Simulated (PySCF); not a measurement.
Species: C₆H₇O₃ (doublet state).
Structure used (GFN2-xTB), in Å, numbered top down from 1:
```
atom  x, y, z in Å
O1     2.980    0.981   -0.174
C2     2.842   -0.200   -0.364
O3     1.694   -0.883   -0.398
C4     0.477   -0.323   -0.280
C5    -0.736   -1.188   -0.162
C6    -1.774   -0.311    0.567
C7    -1.280    1.110    0.367
O8    -0.992    1.448   -0.951
C9     0.114    1.083   -0.137
H10    3.662   -0.911   -0.534
H11   -0.516   -2.114    0.371
H12   -1.104   -1.462   -1.157
H13   -2.777   -0.445    0.163
H14   -1.794   -0.534    1.633
H15   -1.651    1.906    1.001
H16    0.849    1.852    0.043
```

The hyperfine couplings belong to this conformer and change with its torsions.

Identity: `O=CO[C]1CC[C@@H]2O[C@H]12` [radical].

Method used: UKS B3LYP, pcH-1 on C H O, non-relativistic, mean-field spin-orbit, GIAO (PySCF 2.14.0). One conformer (not necessarily the lowest) at the GFN2-xTB geometry, without solvent, vibrations or thermal averaging. The geometry wasn't refined by DFT: couplings that depend on bond lengths, twists or pyramidal angles can differ widely from those at the functional's own minimum. The SCF solution wasn't tested for stability.

Principal values of hyperfine tensors in MHz (contact and dipolar terms together), for some of the nuclei:

| atom | isotope | A1 | A2 | A3 |
| --- | --- | --- | --- | --- |
| C4 | 13C | 12.63 | 15.55 | 236.54 |
| H11 | 1H | 47.87 | 48.28 | 59.35 |
| C9 | 13C | -42.25 | -34.47 | -31.82 |
| C7 | 13C | 21.35 | 22.22 | 44.16 |
| C5 | 13C | -27.51 | -25.84 | -25.01 |
| O8 | 17O | -46.26 | 1.83 | 2.31 |
| H10 | 1H | -13.70 | -11.49 | -2.79 |
| C6 | 13C | 7.13 | 8.20 | 10.50 |

Question: Split each tensor into its isotropic and traceless parts, and turn a_iso into mT with g = 2.0029.

Answer: a_iso = (A1 + A2 + A3)/3, Ti = Ai − a_iso; 1 mT corresponds to 28.032 MHz.

| atom | a_iso (MHz) | a_iso (mT) | T1 | T2 | T3 |
| --- | --- | --- | --- | --- | --- |
| C4 | 88.24 | 3.148 | -75.61 | -72.69 | 148.30 |
| H11 | 51.83 | 1.849 | -3.96 | -3.56 | 7.52 |
| C9 | -36.18 | -1.291 | -6.07 | 1.71 | 4.36 |
| C7 | 29.24 | 1.043 | -7.89 | -7.02 | 14.92 |
| C5 | -26.12 | -0.932 | -1.39 | 0.28 | 1.11 |
| O8 | -14.04 | -0.501 | -32.22 | 15.87 | 16.35 |
| H10 | -9.33 | -0.333 | -4.37 | -2.16 | 6.53 |
| C6 | 8.61 | 0.307 | -1.48 | -0.41 | 1.89 |

Question: What spin density at the nucleus of C7 lies behind its contact coupling (g_N = 1.40482)?

Answer: a_FC = (2μ0/3) gₑ μB g_N μN ρ(0)/(2S·h) = 800.24 MHz × g_N × ρ(0)/(2S), with ρ in bohr⁻³. With a_FC = 29.24 MHz and 2S = 1, ρ(0) = 0.02601 bohr⁻³.

Question: H12 (1H, g_N = 5.58569) isn't in the table. Its spin density at the nucleus is 0.02436 bohr⁻³. What is its contact coupling?

Answer: By the same relation, a_FC = 108.9 MHz. Its full tensor has the principal values 104.23, 105.65, 116.82 MHz.

Question: Name the largest traceless tensor T of the table and describe it.

Answer: C4: -75.6, -72.7, 148.3 MHz, axial, in the ratio −1:−1:+2, the form that spin in one p orbital centred on that nucleus gives.

Question: In a single crystal, with the field along each principal axis of the tensor of C4 in turn, what first-order splitting does this nucleus give (isotropic g, quadrupole terms neglected)?

Answer: 2 lines (I = 1/2), spaced by |A_i|/(g × 13.996): 0.45, 0.55, 8.44 mT along the axes of A1, A2 and A3.

Timing: the PySCF run behind this (16 atoms in its input) took 1.7 min of wall time on one thread of Arm Neoverse V1, with a peak memory of 0.95 GiB. The host was shared with other jobs.
